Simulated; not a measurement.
Reactions of BFGeH₄, SMILES `[BH2][GeH2][F]`.

Program: an electronic-structure code. Geometries: PBE0-D4/def2-TZVP. ΔE: electronic, gas phase. CBS: MP2 limit from def2 TZ/QZ plus the TZ coupled-cluster correction, frozen cores. This one scheme is used for every species. For Ge outer-core shells are correlated without core-valence functions, which leaves a few kJ/mol of doubt a bond. Scalar relativity is left out up to krypton. Each species was taken in one conformer, which may not be the lowest. Close contacts that the SMILES don't draw, and that count in the energies: Cl···B 2.25 Å in `B[SiH2][SiH](C)Cl`.

Order these by ΔE at CCSD(T)/CBS, lowest first. (Best estimate.)
A. `[BH2][GeH2][F]` + `O[SiH](S)Cl` → `BO[SiH](S)Cl` + `[F][GeH3]`
B. `[BH2][GeH2][F]` + H₂ → `[F][GeH3]` + BH₃
C. `[BH2][GeH2][F]` + `C[SiH2][SiH](C)Cl` → `B[SiH2][SiH](C)Cl` + `[CH3][GeH2][F]`
D. `[BH2][GeH2][F]` + `C=O` → `[BH2][GeH2][CH]=O` + H–F
E. `[BH2][GeH2][F]` + `CC=N` → `BC(C)=N` + `[F][GeH3]`
F. `[BH2][GeH2][F]` + HCl → `[F][GeH2][Cl]` + BH₃
G. `[BH2][GeH2][F]` + H–F → `[F][GeH2][F]` + BH₃
H. `[BH2][GeH2][F]` + `CBNC` → `BN(C)BC` + `[F][GeH3]`

A (-33.3 kcal/mol), H (-26.7 kcal/mol), F (-19.2 kcal/mol), G (-16.5 kcal/mol), B (-5.3 kcal/mol), E (-2.0 kcal/mol), C (+2.4 kcal/mol), D (+17.0 kcal/mol).

Largest T1 diagnostic: 0.016, for `[BH2][GeH2][CH]=O`.

Wall-clock times of runs on species here (2 to 14 atoms): PBE0-D4/def2-TZVP relaxation (19 runs), 0.15 to 97 s each on 2 to 4 threads, plus one NVIDIA H100 GPU for one of the runs; PBE0-D4/def2-TZVP vibrational analysis (15 runs), 0.15 s to 3.1 min each on 2 to 4 threads. They ran on various AMD EPYC and Arm Neoverse processors (where recorded). Some hosts and some GPUs were shared with other jobs. The program was a development build.
